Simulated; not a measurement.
Reactions of `[NH2][K]`.

Computed with an electronic-structure code on PBE0-D4/def2-TZVP structures; ΔE is electronic, products minus reactants. CCSD(T)/CBS adds triple-zeta CCSD(T) − MP2 to the extrapolated MP2 energy (def2 sets, frozen cores). This one scheme is used for every species. DFT in def2-TZVPP. def2 core potentials past Kr. For Br, Ga, Ge, I, K outer-core shells are correlated without core-valence functions, which leaves a few kJ/mol of doubt a bond. Scalar relativity is left out up to krypton. Each species was taken in one conformer, which may not be the lowest.

```
                                                                     reaction  CCSD/CBS(def2) (kJ/mol)  ωB97M-V (kJ/mol)
      `[NH2][K]` + `C[O][GeH]([SH])[Cl]` → `[SH][K]` + `C[O][GeH]([NH2])[Cl]`                     -118              -114
`[NH2][K]` + `[OH][Ga]([F])[O][SiH3]` → `[OH][K]` + `[NH2][Ga]([F])[O][SiH3]`                      -81               -75
                      `[NH2][K]` + `FC(I)O[SiH3]` → `[K][I]` + `NC(F)O[SiH3]`                     -304              -310
                              `[NH2][K]` + `[SiH3]Br` → `[K][Br]` + `N[SiH3]`                     -213              -218
```

Question: Give the CCSD(T)/CBS values in the same order. (Best estimate.)

Answer: The calculation gave: -113, -80, -293, -207 kJ/mol.

Largest T1 diagnostic: 0.014, for `[OH][Ga]([F])[O][SiH3]`.

Wall times of runs on species here (2 to 11 atoms): PBE0-D4/def2-TZVPP single point (13 runs), 0.6 to 6.5 s each; PBE0-D4/def2-TZVP vibrational analysis (11 runs), 9.5 s to 3.8 min each. They ran on 2 to 4 threads of various AMD EPYC, Arm Neoverse and Intel Xeon processors (where recorded). Some hosts were shared with other jobs. The program was a development build.
